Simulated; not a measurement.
Reactions of `C[O][In]([CH3])[O]C`.

Program: an electronic-structure code. Geometries: PBE0-D4/def2-TZVP. ΔE: electronic, gas phase. CCSD(T)/CBS adds triple-zeta CCSD(T) − MP2 to the extrapolated MP2 energy (def2 sets, frozen cores). DFT in def2-TZVPP. B3LYP here is the variant with VWN-RPA as its local correlation; programs differ in this. def2 core potentials past Kr. For Ge, In, Mg, Se, Sn outer-core shells are correlated without core-valence functions, which leaves a few kJ/mol of doubt a bond. Scalar relativity is left out up to krypton. One conformer a species, not always the lowest.

```
                                                                                               reaction  CCSD(T)/CBS(def2) (kJ/mol)
                                    `C[O][In]([CH3])[O]C` + `C=COCOC` → `C[O][In]([O]C)[O]C` + `C=COCC`                         -33
                    `C[O][In]([CH3])[O]C` + `C[CH2][Ge][Cl]` → `C[O][In]([CH3])[Cl]` + `C[CH2][Ge][O]C`                         -67
              `C[O][In]([CH3])[O]C` + `[SiH3][O][Mg][Cl]` → `C[O][In]([CH3])[Cl]` + `C[O][Mg][O][SiH3]`                         -23
                    `C[O][In]([CH3])[O]C` + `N[SiH2][AlH2]` → `C[O][In]([CH3])[NH2]` + `CO[SiH2][AlH2]`                           ?
                           `C[O][In]([CH3])[O]C` + `[SiH3][SiH3]` → `C[O][InH][CH3]` + `CO[SiH2][SiH3]`                           ?
`C[O][In]([CH3])[O]C` + `[SH][Sn]([SH])([Cl])[Cl]` → `C[O][In]([CH3])[SH]` + `C[O][Sn]([SH])([Cl])[Cl]`                         -30
                         `C[O][In]([CH3])[O]C` + `CC(C)[SiH3]` → `C[O][In]([CH3])[CH](C)C` + `CO[SiH3]`                         -41
                  `C[O][In]([CH3])[O]C` + `C[SiH](N)[SeH]` → `C[O][In]([CH3])[NH2]` + `CO[SiH](C)[SeH]`                           ?
                              `C[O][In]([CH3])[O]C` + `Fc1ccccc1` → `C[O][In]([CH3])[F]` + `COc1ccccc1`                         -70
                       `C[O][In]([CH3])[O]C` + `CO[SiH](S)Cl` → `C[O][In]([CH3])[SH]` + `CO[SiH](Cl)OC`                        -119
```

(1) Fill in the missing values. (Estimate.)

Largest T1 diagnostic: 0.017, for `C[O][In]([O]C)[O]C`.

Results:

(1) The calculation gave: `C[O][In]([CH3])[O]C` + `N[SiH2][AlH2]` → `C[O][In]([CH3])[NH2]` + `CO[SiH2][AlH2]`: -28.9 kJ/mol; `C[O][In]([CH3])[O]C` + `[SiH3][SiH3]` → `C[O][InH][CH3]` + `CO[SiH2][SiH3]`: -47.8 kJ/mol; `C[O][In]([CH3])[O]C` + `C[SiH](N)[SeH]` → `C[O][In]([CH3])[NH2]` + `CO[SiH](C)[SeH]`: -35.3 kJ/mol.

Wall times of runs on species here (7 to 20 atoms): PBE0-D4/def2-TZVPP single point (28 runs), 1.5 to 14 s each on 2 to 4 threads, plus one NVIDIA H100 GPU for 11 of the runs; PBE0-D4/def2-TZVP relaxation (28 runs), 6 s to 2.4 min each on 2 to 4 threads, plus one NVIDIA H100 GPU for 12 of the runs; CCSD(T)/def2-TZVPP single point (28 runs), 4.1 s to 9.1 min each on 2 to 4 threads, plus one NVIDIA H100 GPU for 12 of the runs; PBE0-D4/def2-TZVP vibrational analysis (21 runs), 20 s to 5.5 min each on 2 to 4 threads, plus one NVIDIA H100 GPU for 7 of the runs. They ran on various AMD EPYC, Arm Neoverse and Intel Xeon processors (where recorded). Some hosts and some GPUs were shared, so the times are rough. The program was a development build.
